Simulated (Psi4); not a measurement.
Input for Psi4:
```
memory 2 GB

molecule {
0 1
  C    -0.61381076    0.09837073    0.07127920
  F     0.72439532   -0.11609326   -0.08412091
  H    -0.86205911   -0.06032531    1.12128664
  H    -0.82870216    1.12501025   -0.22731794
  H    -1.14593208   -0.61006993   -0.56455569
}

set basis 6-311g**
set freeze_core true

energy('mp2')
print_variables()
```

Task: What total energy does MP2/6-311G** (Psi4) give?

Result: -139.4374 Eh

Task: Predict the MP2 correlation energy from MP2/6-311G**.

Result: -0.3595 Eh
